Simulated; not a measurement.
All-electron atom: In2+ in [Kr] 4d8 5s1 4f2 (not the ground configuration). Method: Dirac Kohn-Sham, PBE, spin-unpolarised, spherical densities, finite nucleus; open shells fill j = l - 1/2 first; Fermi nuclear charge, rms radius 4.6156 fm; computed with a radial shooting solver on a logarithmic mesh with Libxc functionals.

Normalised radial functions P(r) = r R(r) (large component), r in bohr:

r	4s1/2	4d3/2	4d5/2
0.002936	0.1299	0.0001	0.0000
0.003979	0.1631	0.0001	0.0001
0.005393	0.2003	0.0003	0.0002
0.007308	0.2386	0.0006	0.0005
0.009905	0.2715	0.0014	0.0011
0.01332	0.2880	0.0030	0.0026
0.01805	0.2730	0.0066	0.0059
0.02446	0.2059	0.0144	0.0131
0.03315	0.0702	0.0306	0.0284
0.04493	-0.1302	0.0624	0.0588
0.0604	-0.3420	0.1182	0.1128
0.08186	-0.4711	0.2114	0.2039
0.1109	-0.3718	0.3414	0.3326
0.1504	0.0161	0.4797	0.4716
0.2038	0.5179	0.5512	0.5477
0.274	0.7166	0.4530	0.4576
0.3713	0.2897	0.1097	0.1239
0.5032	-0.5857	-0.4113	-0.3920
0.682	-1.2247	-0.8805	-0.8648
0.9243	-1.1554	-1.0463	-1.0413
1.253	-0.6388	-0.8616	-0.8671
1.684	-0.2165	-0.5213	-0.5308
2.283	-0.0391	-0.2191	-0.2263
3.093	-0.0033	-0.0592	-0.0623
4.192	-0.0001	-0.0090	-0.0097
5.682	0.0000	-0.0006	-0.0007
7.639	0.0000	0.0000	0.0000
10.35	0.0000	0.0000	0.0000
14.03	0.0000	0.0000	0.0000

4s1/2: eigenvalue -157.79 eV, 3 radial nodes at r = 0.0372, 0.149, 0.414 bohr, <r> = 0.840 bohr, 90 % of the charge inside 1.21 bohr. 4d3/2: eigenvalue -54.847 eV, 1 radial node at r = 0.398 bohr, <r> = 1.08 bohr, 90 % of the charge inside 1.66 bohr. 4d5/2: eigenvalue -53.862 eV, 1 radial node at r = 0.402 bohr, <r> = 1.10 bohr, 90 % of the charge inside 1.68 bohr.

Cost: the calculation behind this took 0.14 s of wall time on one thread (processor not recorded).
